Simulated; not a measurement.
Fr2+, 85 electrons, occupied as [Hg] 6p5.

All-electron calculation, Dirac Kohn-Sham, revPBE, spin-unpolarised, spherical densities, point nucleus; open shells fill j = l - 1/2 first. Program: a radial shooting solver on a logarithmic mesh with Libxc functionals.

Energy parts (hartree):
part                       energy
total                 -24328.3118
kinetic                29031.0619
electron-nucleus      -62097.9136
Hartree                 9171.5615
exchange-correlation    -433.0216

Orbitals (lengths in bohr, moments of r in powers of bohr; <r^-3> diverges for s and p1/2; r(max) is where P^2 peaks; r(90%) holds 90 % of the orbital's charge):
orbital  occ.  eigenvalue (hartree)  r(90%)    r(max)      <r>  <r^-3>
1s1/2       2             -3720.123  0.0272  0.008939  0.01479       -
2s1/2       2             -680.3148  0.0968   0.05273  0.06144       -
2p1/2       2             -654.6184  0.0843   0.03815  0.05011       -
2p3/2       4             -547.6740  0.0970   0.04646  0.05967   28870
3s1/2       2             -168.2147   0.236    0.1485   0.1598       -
3p1/2       2             -156.6000   0.227    0.1380   0.1506       -
3p3/2       4             -132.3315   0.251    0.1546   0.1679    6990
3d3/2       4             -113.6460   0.226    0.1195   0.1453    1236
3d5/2       6             -108.5915   0.233    0.1239   0.1505   980.6
4s1/2       2             -41.13247   0.501    0.3321   0.3499       -
4p1/2       2             -36.00080   0.507    0.3288   0.3495       -
4p3/2       4             -29.86212   0.557    0.3617   0.3849    1782
4d3/2       4             -21.60501   0.572    0.3509   0.3850   291.0
4d5/2       6             -20.46339   0.587    0.3606   0.3960   225.1
4f5/2       6              -9.67054   0.618    0.3122   0.3944   52.91
4f7/2       8              -9.39056   0.626    0.3166   0.4001   49.84
5s1/2       2              -8.69477    1.06    0.7050   0.7505       -
5p1/2       2              -6.81398    1.13    0.7314   0.7893       -
5p3/2       4              -5.49980    1.25    0.8045   0.8717   378.5
5d3/2       4              -2.79258    1.49    0.8931    1.015   47.52
5d5/2       6              -2.60982    1.54    0.9190    1.047   36.15
6s1/2       2              -1.59515    2.48     1.575    1.740       -
6p1/2       2              -1.11256    2.86     1.759    1.984       -
6p3/2       3              -0.92786    3.21     1.966    2.222   51.86

The highest occupied level is 6p3/2 at -25.248 eV. Summed over all electrons, <r^2> = 56.71 bohr^2, which gives a Langevin (diamagnetic) susceptibility term of -44.9 x 10^-6 cm^3/mol. For comparison, the ionisation energy in NIST's Atomic Spectra Database is 34 eV (semi-empirical). In exact Kohn-Sham theory the highest level is minus the ionisation energy, but local and semilocal functionals leave it too shallow, through self-interaction and a potential that decays too fast; potentials with the right tail come closer. The density falls to 0.001 e/bohr^3 at r = 3.96 bohr.

Beside tabulated values, note that spin-unpolarised runs miss the spin-polarisation part of the exchange energy of open shells.

Run time: the calculation behind this took 0.2 s on one thread (processor not recorded).
